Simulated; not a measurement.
Reaction (redistribution): `FC(F)[SiH2][SiH3]` + `[AlH2][GeH3]` → `[SiH3][SiH2][GeH3]` + `F[CH](F)[AlH2]`

Isolated molecules relaxed with PBE0-D4/def2-TZVP; ΔE leaves out vibrations. CBS: MP2 limit from def2 TZ/QZ plus the TZ coupled-cluster correction, frozen cores. DFT in def2-TZVPP. B3LYP here is the variant with VWN-RPA as its local correlation; programs differ in this. For Ge outer-core shells are correlated without core-valence functions, which leaves a few kJ/mol of doubt a bond. Scalar relativity is left out up to krypton. Each species was taken in one conformer, which may not be the lowest. Close contacts that the SMILES don't draw, and that count in the energies: Al···F 1.96 Å in `F[CH](F)[AlH2]`.

Problem. Is it downhill or uphill in electronic energy at CCSD(T)/CBS, and by how much? (An estimate is asked.)

Solution. The calculation gave: Nearly level: ΔE = +0.5 kcal/mol.

Problem. What do these levels give: PBE0-D4, B3LYP-D4, ωB97X-V, B3LYP, MP2/def2-TZVPP, SCS-MP2/def2-TZVPP, CCSD/def2-TZVPP, HF/def2-QZVPP, MP2/def2-QZVPP, SCS-MP2/def2-QZVPP, HF/CBS(def2), MP2/CBS(def2)? (An estimate is asked.)

Solution. The program gave: PBE0-D4 2.1, B3LYP-D4 1.1, ωB97X-V 1.2, B3LYP 1.5, MP2/def2-TZVPP 0.3, SCS-MP2/def2-TZVPP 0.9, CCSD/def2-TZVPP 2.1, HF/def2-QZVPP 4.8, MP2/def2-QZVPP -0.2, SCS-MP2/def2-QZVPP 0.4, HF/CBS(def2) 4.8, MP2/CBS(def2) -0.2 kcal/mol.

Largest T1 diagnostic among the species: 0.014.

In def2-TZVPP, CCSD(T) changes the Hartree–Fock value by −4.3 kcal/mol (the triples alone add −1.1 kcal/mol) and MP2 changes it by −5.1 kcal/mol. From PBE to PBE0 (25 % exact exchange), in def2-TZVPP and without D4, ΔE moves by +1.6 kcal/mol.

Wall-clock times of runs on species here (7 to 11 atoms): PBE0-D4/def2-TZVPP single point (4 runs), 1.2 to 3.4 s each; wB97X-V/def2-TZVPP single point (4 runs), 3.5 to 8.5 s each; PBE0-D4/def2-TZVP relaxation (4 runs), 3.8 to 26 s each; CCSD(T)/def2-TZVPP single point (4 runs), 8 s to 2.9 min each. They ran on 2 to 4 threads of various AMD EPYC and Arm Neoverse processors (where recorded). Some hosts were shared with other jobs. The program was a development build.
